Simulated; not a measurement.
A run on C$_{2}$H$_{5}$OSi, SMILES `C=C[SiH2][O]` radical with other settings.

```yaml
crystal:
  periodic: [false, false, false]
  atoms:
    - {symbol: C, position_ang: [0.074857, 1.604796, -0.659166]}
    - {symbol: C, position_ang: [0.278451, 0.134263, -0.790302]}
    - {symbol: Si, position_ang: [-0.136410, -1.140535, 0.790273]}
    - {symbol: O, position_ang: [-1.319050, -2.507152, 0.373474]}
    - {symbol: H, position_ang: [0.321497, 2.380412, -1.563857]}
    - {symbol: H, position_ang: [-0.349753, 2.100521, 0.368704]}
    - {symbol: H, position_ang: [0.697385, -0.314346, -1.843009]}
    - {symbol: H, position_ang: [1.175286, -2.091788, 1.222184]}
    - {symbol: H, position_ang: [-0.643141, -0.217913, 2.082660]}
basis:
  gaussian: {orbitals: "6-31++G**", fitting: {mean_field: cc-pVTZ-jkfit}}
magnetization: {spin_polarized: true, initial_magnetization: 1}
hamiltonian: {xc: {name: SPW92}}
output: {forces: true}
```

```sh
$ dft run in.yaml --threads 4 --pin off --events-out ev --progress --plain --max-ram 10444MiB
```

Shortened log:

```
Functional definition: SPW92
508 factors; integrals over basis functions are off by at most 1.7e-1 eV
mean field evaluation 1: about -11993.3021 eV, gradient 5.5e1 eV
mean field evaluation 2: about -11813.9175 eV, gradient 1.4e2 eV
mean field evaluation 4: about -12007.2381 eV, gradient 1.1e1 eV
mean field evaluation 8: about -12008.4937 eV, gradient 4.1e0 eV
mean field evaluation 16: about -12008.5875 eV, gradient 5.4e-3 eV
mean field -12008.58754369 eV, -441.3074525178 hartree, gradient 5.2e-6 eV, S^2 0.754727; 7 other end points of the search recorded, 0 dependent functions left out
reference -12008.58762509 eV, -441.3074555092 hartree; 20, 19 occupied and 90, 91 virtual orbitals, 508 factors
Total energy: -12008.58762509 eV, -441.3074555092 hartree
Atom 0 at     0.074857     1.604796    -0.659166 Å, force     0.339311    -2.906205    -0.094794 eV/Å
Atom 1 at     0.278451     0.134263    -0.790302 Å, force    -0.301101     3.223678     0.040182 eV/Å
Atom 2 at    -0.136410    -1.140535     0.790273 Å, force    -1.007941    -0.846375    -0.891276 eV/Å
Atom 3 at    -1.319050    -2.507152     0.373474 Å, force     2.393382     2.709368     0.828626 eV/Å
Atom 4 at     0.321497     2.380412    -1.563857 Å, force    -0.545700    -1.928130     2.061687 eV/Å
Atom 5 at    -0.349753     2.100521     0.368704 Å, force     0.989449    -1.265942    -2.365745 eV/Å
Atom 6 at     0.697385    -0.314346    -1.843009 Å, force    -0.991119     1.041311     2.459387 eV/Å
Atom 7 at     1.175286    -2.091788     1.222184 Å, force    -1.469031     1.044381    -0.524237 eV/Å
Atom 8 at    -0.643141    -0.217913     2.082660 Å, force     0.592751    -1.072086    -1.513829 eV/Å
Dipole moment:     0.371671     0.527117    -0.000508 e Å
```

It took 1.8 s on 4 threads of an Arm Neoverse V1 on a shared host, with 0.44 GiB of host memory at the peak.
